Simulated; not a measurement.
Steps of a relaxation of C2H6F2MoN2 (`C[N]=[Mo]([F])([F])=[N]C`) with RKS PBE0-D4/def2-TZVP.

```sh
$ dft run in.yaml --threads 2 --pin off --events-out ev --progress --plain --max-ram 32768MiB --backend cuda --devices 0, --max-vram 18GiB
```

```yaml
crystal:
  periodic: [false, false, false]
  atoms:
    - {symbol: C, position_ang: [0.827973, 0.354928, 2.086971]}
    - {symbol: N, position_ang: [0.365991, 1.082728, 0.955004]}
    - {symbol: Mo, position_ang: [-0.271973, 1.371279, -0.636879]}
    - {symbol: F, position_ang: [-1.950801, 2.196911, -0.430477]}
    - {symbol: F, position_ang: [1.067960, 2.242460, -1.631008]}
    - {symbol: N, position_ang: [-0.542930, -0.180218, -1.374315]}
    - {symbol: C, position_ang: [-0.578538, -1.596015, -1.510853]}
    - {symbol: H, position_ang: [0.704393, -0.744547, 1.960792]}
    - {symbol: H, position_ang: [0.269261, 0.659096, 3.000240]}
    - {symbol: H, position_ang: [1.906434, 0.560383, 2.270207]}
    - {symbol: H, position_ang: [-0.035108, -1.912595, -2.429228]}
    - {symbol: H, position_ang: [-1.628645, -1.953636, -1.603042]}
    - {symbol: H, position_ang: [-0.113716, -2.115475, -0.642312]}
basis:
  gaussian: {orbitals: def2-TZVP}
hamiltonian: {xc: pbe0, dispersion: d4}
relax: {f_tol: 0.005, max_steps: 150}
```

Positions (Å) and forces (eV/Å) along the path, 10 of 12 steps:

```xyz
13
step=1 energy=-12438.3760 eV
C     0.828    0.355    2.087    0.141   -0.241    0.350
N     0.366    1.083    0.955   -0.328    0.106   -0.832
Mo   -0.272    1.371   -0.637    0.224   -1.132    0.526
F    -1.951    2.197   -0.430    0.356   -0.119   -0.072
F     1.068    2.242   -1.631   -0.306   -0.131    0.188
N    -0.543   -0.180   -1.374    0.152    0.784    0.420
C    -0.579   -1.596   -1.511   -0.005   -0.450   -0.031
H     0.704   -0.745    1.961    0.041    0.575    0.010
H     0.269    0.659    3.000    0.249   -0.116   -0.504
H     1.906    0.560    2.270   -0.551   -0.067   -0.147
H    -0.035   -1.913   -2.429   -0.263    0.225    0.462
H    -1.629   -1.954   -1.603    0.520    0.245    0.055
H    -0.114   -2.115   -0.642   -0.230    0.322   -0.424
13
step=2 energy=-12438.4436 eV
C     0.824    0.349    2.075    0.076   -0.104    0.195
N     0.363    1.073    0.947   -0.011   -0.083   -0.044
Mo   -0.267    1.347   -0.626   -0.018    0.094   -0.044
F    -1.928    2.186   -0.433    0.026    0.001   -0.010
F     1.049    2.231   -1.618   -0.026    0.000    0.009
N    -0.538   -0.179   -1.362    0.029   -0.013    0.089
C    -0.575   -1.590   -1.500   -0.010   -0.232   -0.040
H     0.702   -0.737    1.945    0.014    0.179    0.004
H     0.266    0.654    2.973    0.083   -0.042   -0.148
H     1.890    0.559    2.252   -0.170   -0.025   -0.036
H    -0.033   -1.895   -2.407   -0.084    0.059    0.143
H    -1.615   -1.935   -1.594    0.163    0.067    0.014
H    -0.117   -2.098   -0.638   -0.072    0.099   -0.132
13
step=3 energy=-12438.4476 eV
C     0.822    0.340    2.067    0.011   -0.021    0.035
N     0.361    1.068    0.941   -0.005    0.031   -0.026
Mo   -0.269    1.354   -0.629    0.009   -0.041    0.019
F    -1.927    2.195   -0.437   -0.010    0.010   -0.001
F     1.045    2.239   -1.622    0.006    0.010   -0.008
N    -0.536   -0.177   -1.355   -0.010    0.039   -0.006
C    -0.571   -1.588   -1.488    0.002   -0.042   -0.006
H     0.700   -0.739    1.931   -0.003   -0.011   -0.009
H     0.265    0.639    2.961   -0.009    0.006    0.002
H     1.881    0.550    2.243    0.009    0.006   -0.005
H    -0.029   -1.894   -2.388    0.007    0.005   -0.007
H    -1.605   -1.932   -1.583   -0.011    0.005    0.000
H    -0.118   -2.089   -0.626    0.005    0.001    0.014
13
step=4 energy=-12438.4477 eV
C     0.823    0.340    2.068    0.006   -0.016    0.022
N     0.362    1.068    0.942   -0.001    0.014   -0.016
Mo   -0.269    1.353   -0.628    0.002   -0.005    0.002
F    -1.927    2.196   -0.437   -0.001    0.002    0.000
F     1.044    2.240   -1.622    0.000    0.002   -0.001
N    -0.537   -0.178   -1.356   -0.007    0.020    0.001
C    -0.571   -1.589   -1.488    0.003   -0.028   -0.002
H     0.703   -0.740    1.930    0.000   -0.001   -0.003
H     0.264    0.638    2.961   -0.003    0.002   -0.001
H     1.882    0.552    2.245    0.001    0.003   -0.002
H    -0.026   -1.894   -2.387    0.002    0.002   -0.001
H    -1.606   -1.932   -1.586   -0.002    0.003   -0.001
H    -0.121   -2.089   -0.624    0.000    0.002    0.003
13
step=5 energy=-12438.4477 eV
C     0.824    0.339    2.068   -0.004   -0.001   -0.002
N     0.362    1.069    0.942    0.006   -0.002    0.003
Mo   -0.269    1.353   -0.628   -0.001    0.007   -0.004
F    -1.926    2.198   -0.438    0.002   -0.002    0.000
F     1.042    2.241   -1.623   -0.001   -0.002    0.001
N    -0.537   -0.177   -1.356   -0.006   -0.005    0.001
C    -0.572   -1.590   -1.487    0.004    0.002    0.001
H     0.708   -0.741    1.926    0.001    0.003    0.000
H     0.262    0.634    2.960    0.001   -0.001   -0.001
H     1.882    0.555    2.246   -0.002    0.000    0.001
H    -0.022   -1.895   -2.383    0.000    0.000    0.002
H    -1.607   -1.931   -1.591    0.002    0.000   -0.001
H    -0.126   -2.088   -0.620   -0.002    0.001   -0.002
13
step=8 energy=-12438.4479 eV
C     0.831    0.337    2.062   -0.004    0.006   -0.005
N     0.367    1.070    0.939    0.004   -0.009    0.003
Mo   -0.270    1.355   -0.629   -0.001    0.007   -0.003
F    -1.926    2.202   -0.432    0.001   -0.001    0.001
F     1.039    2.241   -1.629   -0.001   -0.002    0.001
N    -0.543   -0.176   -1.354   -0.001   -0.009    0.005
C    -0.578   -1.589   -1.481    0.002    0.005   -0.002
H     0.744   -0.743    1.904    0.002    0.008    0.004
H     0.249    0.605    2.950    0.006   -0.004   -0.005
H     1.881    0.577    2.258   -0.007   -0.003    0.002
H     0.007   -1.901   -2.353   -0.008    0.001    0.011
H    -1.609   -1.926   -1.626    0.013    0.000    0.001
H    -0.171   -2.086   -0.594   -0.006    0.003   -0.012
13
step=9 energy=-12438.4479 eV
C     0.834    0.338    2.061    0.002   -0.003    0.005
N     0.370    1.069    0.938    0.000   -0.001    0.000
Mo   -0.270    1.355   -0.629    0.000   -0.003    0.001
F    -1.925    2.203   -0.428    0.001    0.000    0.000
F     1.038    2.238   -1.632    0.000    0.000    0.000
N    -0.546   -0.176   -1.352    0.000   -0.001    0.001
C    -0.581   -1.589   -1.481    0.000   -0.011   -0.002
H     0.762   -0.743    1.899    0.001    0.008    0.001
H     0.243    0.596    2.946    0.004   -0.002   -0.007
H     1.880    0.589    2.266   -0.007   -0.001   -0.002
H     0.019   -1.902   -2.342   -0.007    0.004    0.010
H    -1.611   -1.925   -1.644    0.012    0.004    0.002
H    -0.191   -2.087   -0.587   -0.005    0.006   -0.011
13
step=10 energy=-12438.4479 eV
C     0.836    0.338    2.061    0.003   -0.004    0.007
N     0.371    1.069    0.938   -0.001   -0.001   -0.001
Mo   -0.270    1.354   -0.628   -0.001    0.006   -0.003
F    -1.924    2.203   -0.427    0.000    0.000    0.000
F     1.037    2.237   -1.633    0.000    0.000    0.000
N    -0.548   -0.177   -1.352    0.000    0.000    0.002
C    -0.583   -1.589   -1.481    0.000   -0.012   -0.002
H     0.772   -0.742    1.897    0.001    0.007    0.002
H     0.241    0.591    2.945    0.004   -0.002   -0.005
H     1.879    0.597    2.270   -0.006   -0.002   -0.001
H     0.024   -1.902   -2.337   -0.006    0.002    0.008
H    -1.612   -1.924   -1.654    0.010    0.003    0.001
H    -0.202   -2.088   -0.584   -0.004    0.004   -0.009
13
step=11 energy=-12438.4479 eV
C     0.837    0.339    2.061    0.001   -0.002    0.003
N     0.371    1.069    0.938    0.000    0.002   -0.001
Mo   -0.270    1.354   -0.628    0.000   -0.003    0.002
F    -1.924    2.203   -0.426    0.000    0.000    0.000
F     1.036    2.236   -1.633    0.000    0.000    0.000
N    -0.548   -0.177   -1.351    0.000    0.002   -0.001
C    -0.585   -1.590   -1.481    0.000   -0.007    0.000
H     0.779   -0.742    1.895    0.000    0.004    0.001
H     0.239    0.587    2.944    0.002   -0.001   -0.003
H     1.879    0.601    2.272   -0.004   -0.001   -0.001
H     0.028   -1.903   -2.333   -0.004    0.001    0.005
H    -1.612   -1.923   -1.660    0.007    0.002    0.001
H    -0.210   -2.089   -0.581   -0.002    0.003   -0.006
13
step=12 energy=-12438.4479 eV
C     0.838    0.339    2.061    0.000   -0.001    0.000
N     0.371    1.069    0.938    0.000    0.000    0.001
Mo   -0.270    1.354   -0.628    0.000    0.000    0.000
F    -1.924    2.203   -0.426    0.000    0.000    0.000
F     1.036    2.236   -1.633    0.000    0.000    0.000
N    -0.548   -0.177   -1.351    0.000   -0.001    0.000
C    -0.585   -1.590   -1.481    0.000   -0.001    0.000
H     0.781   -0.742    1.894    0.000    0.001    0.000
H     0.239    0.586    2.943    0.000    0.000   -0.001
H     1.879    0.603    2.273   -0.001    0.000    0.000
H     0.029   -1.904   -2.331   -0.001    0.001    0.001
H    -1.612   -1.922   -1.663    0.001    0.001    0.000
H    -0.213   -2.089   -0.581    0.000    0.001   -0.001
```

It took 37 s on 2 threads of an AMD EPYC 7R13 on a shared host and a share of an NVIDIA H100 80 GB, with 0.91 GiB of host memory at the peak.
